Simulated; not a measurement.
C3H4Si, SMILES `C1=C[SiH]=C1` (charge 0, multiplicity 3).

Cartesian coordinates (Å):
```xyz
8

C      0.4699    -0.7141     0.3046
C      1.0221     0.4849    -0.1701
Si    -0.6687     0.9652    -0.8279
C     -0.8957    -0.7115    -0.0160
H      1.0020    -1.4977     0.8428
H      2.0490     0.8079    -0.1037
H     -1.3572     2.1471    -0.2210
H     -1.6215    -1.4818     0.1913
```
Charge 0, spin multiplicity 3.

Question: Give the CASSCF energy and the corrected energy for frozen-core SC-NEVPT2@CASSCF(2e,2o)/cc-pVTZ // B3LYP-D3(BJ)/def2-TZVP.

Answer: 
```yaml
CASSCF energy: -404.7883 Ha
corrected_energy: -405.3578 Ha
```
